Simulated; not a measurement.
Excited configurations of the rutherfordium ion Rf2+: one electron is placed in a higher orbital outside [Rn] 5f14 7s1. The ground configuration is [Rn] 5f14 7s2. Method: scalar-relativistic Kohn-Sham, PBEsol, spin-polarised, spherical densities, finite nucleus; open shells are filled with parallel spins first (spin-orbit coupling, left out, can overturn this in heavy ions); Fermi nuclear charge, rms radius 5.95 fm (estimated from 0.836 A^(1/3) + 0.57 fm); computed with a radial shooting solver on a logarithmic mesh with Libxc functionals. Excitation = E - E(ground); binding = E(ion) - E, where the ion is the core of charge +3; n* = 3/sqrt(2 binding) in atomic units, and the quantum defect is n - n*.

outer orbital	excitation (eV)	binding (eV)	n*	quantum defect	<r> (bohr)
6d	1.404	22.433	2.336	3.664	2.277
6f	15.369	8.468	3.803	2.197	5.171
7p	6.918	16.919	2.690	4.310	3.626
7d	13.799	10.038	3.493	3.507	5.396
7f	18.233	5.604	4.674	2.326	9.328

The Delta-SCF ionisation energy is 23.837 eV (NIST Atomic Spectra Database: 23.84 eV, theoretical). Self-interaction in the functional shifts the binding energies and quantum defects, so they are the method's values and not measured ones.

Cost: 7 timed runs behind this needed 0.3 to 0.34 s of wall time each (median 0.31 s), on one thread (processor not recorded).
